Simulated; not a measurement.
Consider the formal exchange of groups at a C–O bond: `C=CCOB(O)O` + `ClBCl` → `C=CCB(Cl)Cl` + `OB(O)O`.

Gas-phase electronic energies from the program, PBE0-D4/def2-TZVP geometries. CCSD(T)/CBS adds triple-zeta CCSD(T) − MP2 to the extrapolated MP2 energy (def2 sets, frozen cores). This one scheme is used for every species. DFT in def2-TZVPP. Each species was taken in one conformer, which may not be the lowest.

CCSD(T)/CBS gives -1.01 eV.

Task: Another level gave -1.09 eV. Which?
A. ωB97X-V/def2-TZVPP
B. HF/def2-TZVPP
C. MP2/def2-TZVPP
D. ωB97M-V/def2-TZVPP

Result: C. MP2/def2-TZVPP -1.09, ωB97X-V -0.94, ωB97M-V -0.99, HF/def2-TZVPP -0.82 eV.

Largest T1 diagnostic among the species: 0.012.

In def2-TZVPP, CCSD(T) changes the Hartree–Fock value by −0.16 eV (the triples alone add −0.02 eV) and MP2 changes it by −0.26 eV. The D4 term adds −0.06 eV with B3LYP and −0.03 eV with PBE0; it sums over pairs of atoms, weighted by their polarisabilities, and B3LYP, whose exchange is more repulsive, gets the larger term.

B3LYP here is the variant with VWN-RPA as its local correlation; programs differ in this.

CCSD(T)/CBS has its own doubt, a few kJ/mol and more with outer-core shells, so smaller differences from it don't rank the levels.

Wall times of runs on species here (4 to 14 atoms): PBE0-D4/def2-TZVPP single point (4 runs), 1.1 to 3.7 s each on 2 to 4 threads, plus one NVIDIA H100 GPU for one of the runs; PBE0-D4/def2-TZVP vibrational analysis (2 runs), 13 s to 3.2 min each on 2 to 4 threads. They ran on AMD EPYC 7R13 or Arm Neoverse V2. The hosts and some GPUs were shared, and the program was a development build.
